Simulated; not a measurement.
The numbers below are computed, except where a source is named.
Species: Pu+. Configuration: [Rn] 5f6 7s1.

Level of theory: Dirac Kohn-Sham, PBE, spin-unpolarised, spherical densities, point nucleus; open shells fill j = l - 1/2 first (a radial shooting solver on a logarithmic mesh with Libxc functionals).

Energy parts (eV):
part                       energy
total                  -807958.06
kinetic                1004114.88
electron-nucleus      -2098512.90
Hartree                 300002.21
exchange-correlation    -13562.25

Orbitals (lengths in bohr, moments of r in powers of bohr):
1s1/2: occ. 2; eigenvalue (eV) -122108.2; <r^2> 0.0002456
2s1/2: occ. 2; eigenvalue (eV) -22993.35; <r^2> 0.003608
2p1/2: occ. 2; eigenvalue (eV) -22179.12; <r^2> 0.002476
2p3/2: occ. 4; eigenvalue (eV) -17914.03; <r^2> 0.003640
3s1/2: occ. 2; eigenvalue (eV) -5846.454; <r^2> 0.02336
3p1/2: occ. 2; eigenvalue (eV) -5477.911; <r^2> 0.02096
3p3/2: occ. 4; eigenvalue (eV) -4489.490; <r^2> 0.02706
3d3/2: occ. 4; eigenvalue (eV) -3914.043; <r^2> 0.02024
3d5/2: occ. 6; eigenvalue (eV) -3716.111; <r^2> 0.02186
4s1/2: occ. 2; eigenvalue (eV) -1510.904; <r^2> 0.1079
4p1/2: occ. 2; eigenvalue (eV) -1344.082; <r^2> 0.1074
4p3/2: occ. 4; eigenvalue (eV) -1083.592; <r^2> 0.1344
4d3/2: occ. 4; eigenvalue (eV) -820.4387; <r^2> 0.1331
4d5/2: occ. 6; eigenvalue (eV) -772.9047; <r^2> 0.1415
4f5/2: occ. 6; eigenvalue (eV) -426.7122; <r^2> 0.1335
4f7/2: occ. 8; eigenvalue (eV) -414.0949; <r^2> 0.1376
5s1/2: occ. 2; eigenvalue (eV) -341.0409; <r^2> 0.4579
5p1/2: occ. 2; eigenvalue (eV) -275.3540; <r^2> 0.4957
5p3/2: occ. 4; eigenvalue (eV) -212.1908; <r^2> 0.6213
5d3/2: occ. 4; eigenvalue (eV) -116.5359; <r^2> 0.7808
5d5/2: occ. 6; eigenvalue (eV) -107.1670; <r^2> 0.8351
6s1/2: occ. 2; eigenvalue (eV) -54.6349; <r^2> 2.261
6p1/2: occ. 2; eigenvalue (eV) -35.8364; <r^2> 2.870
6p3/2: occ. 4; eigenvalue (eV) -26.0228; <r^2> 3.878
7s1/2: occ. 1; eigenvalue (eV) -8.8944; <r^2> 16.07
5f5/2: occ. 6; eigenvalue (eV) -8.1982; <r^2> 2.510
5f7/2: occ. 0; eigenvalue (eV) -7.1958; <r^2> 2.768

The highest occupied level is 5f5/2 at -8.198 eV. The density falls to 0.001 e/bohr^3 at r = 4.58 bohr. For comparison, the ionisation energy in NIST's Atomic Spectra Database is 11.5 eV (semi-empirical). In exact Kohn-Sham theory the highest level is minus the ionisation energy, but local and semilocal functionals leave it too shallow, through self-interaction and a potential that decays too fast; potentials with the right tail come closer. Summed over all electrons, <r^2> = 74.12 bohr^2, which gives a Langevin (diamagnetic) susceptibility term of -58.7 x 10^-6 cm^3/mol.

Beside tabulated values, note that spin-unpolarised runs miss the spin-polarisation part of the exchange energy of open shells.

Cost: the calculation behind this needed 0.29 s (wall time) on one thread (processor not recorded).
